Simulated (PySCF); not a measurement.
Values are calculated unless marked as measured or tabulated.
ZnHO2(-)

ZnHO2(-) is a small molecule (built as: end group O-), charge -1, singlet. The structure, one conformer, was relaxed in the gas phase by PBE0-D3(BJ)/def2-SVP. No frequency run checks that it is a minimum.

SMILES: [O-][Zn][OH]

```xyz
4

O    -1.138   -0.083   -0.613
Zn    0.514    0.313    0.117
O     2.025    0.699    0.774
H    -1.374   -0.959   -0.288
```
Atom numbers follow the order of the file, from 1.

Shieldings: GIAO PBE0/aug-pcSseg-2.  Core levels by delta-SCF with SCAN, aug-pcX-2 on the ionised atom and aug-pcseg-1 elsewhere, spin-free X2C; from the vacuum level, for chosen atoms.

Question: Give the NMR and core-level values of the distinct atoms.

Answer: 
```csv
atoms,bonded to,σ (ppm),δ (ppm),core level (eV)
O1,1 Zn + 1 H,333.7,-,1s 532.41
Zn2,2 O,1491.6,-,-
O3,1 Zn,248.4,-,1s 528.49
H4,1 O,33.39,-,-
```

Values are those of this one static structure; atoms that internal rotation interchanges would show their mean in an NMR spectrum.

Question: Which of O1, O3 holds its core electrons tightest, and by how much against the loosest?

Answer: O1 (bonded to 1 Zn + 1 H), by 3.92 eV over O3 (bonded to 1 Zn).

Question: By CAM-B3LYP/def2-SVPD (TDDFT singlets, Tamm-Dancoff triplets, ionisation by delta-SCF), where does absorption start, and what does vertical ionisation take?

Answer: The lowest singlet lies at 3.19 eV (f 0.026), the strongest of the first 6 at 3.26 eV (f 0.037), the lowest triplet at 2.89 eV; vertical ionisation takes 2.52 eV.

Excited states of gas-phase anions may lie above the detachment limit and hang on the basis.

The 3 runs behind this took 70 s in all, one thread each of Arm Neoverse N1 on a shared host, launched as `OMP_NUM_THREADS=1 python cluster_run.py task.json out`.
